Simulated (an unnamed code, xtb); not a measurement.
One start, two levels: C2H10OSi2 (intended: SMILES O[SiH2]CC[SiH3]), all coordinates scaled by 1.20.

```xyz
15

O      1.0291    -2.7198     2.4316
Si    -0.1322    -1.7201     1.0557
C      0.5796     0.4135     0.8807
C     -0.4927     1.4313    -0.2112
Si    -0.1570     1.0077    -2.4007
H      0.7932    -2.1868     3.4672
H     -0.0015    -2.5289    -0.5060
H     -1.8156    -1.7363     1.5850
H      0.5613     0.9377     2.1056
H      1.8405     0.4287     0.4483
H     -1.7785     1.2455     0.0868
H     -0.2083     2.7175    -0.0104
H      1.5534     1.2090    -2.7844
H     -0.6618    -0.6379    -2.7854
H     -1.1095     2.1388    -3.3629
```
Charge 0, spin multiplicity 1.

With GFN2-xTB in xtb 6.7.1 the first stationary point (minimum) lies 899.2 kJ/mol below the start; the intended bonds are there; point group C1.

What does PBE0/def2-TZVP, restricted as run in the unnamed code give from the same start?

The same connectivity: the first stationary point (minimum) lies 925.1 kJ/mol below the start; the intended bonds are there; point group C1.
Bonds (Å): O1–Si2 1.651, O1–H6 0.958, Si2–C3 1.876, Si2–H7 1.482, Si2–H8 1.493, C3–C4 1.535, C3–H9 1.098, C3–H10 1.096, C4–Si5 1.882, C4–H11 1.096, C4–H12 1.096, Si5–H13 1.489, Si5–H14 1.488, Si5–H15 1.488; angles (°): Si2–O1–H6 117.8, O1–Si2–C3 111.6, O1–Si2–H7 104.9, O1–Si2–H8 110.9, C3–Si2–H7 111.9, C3–Si2–H8 108.1, H7–Si2–H8 109.4, Si2–C3–C4 115.6, Si2–C3–H9 106.5, Si2–C3–H10 108.2, C4–C3–H9 109.7, C4–C3–H10 110.8, H9–C3–H10 105.5, C3–C4–Si5 115.9 (the first ones only). PBE0: Another start of this set ends 2.04 kJ/mol lower at this level (same bonds; that end against this one: another conformation, C–Si–O–H torsions 171° against 68°; C1). Bonds are judged by distance (1.2 times the sum of covalent radii, 1.32 for bridging hydrogen, 1.5 where pieces are held stiffly; atoms across a flat four-ring of two O, N, S or halogen bridges, and doubly bridged s-block atoms, are not joined).
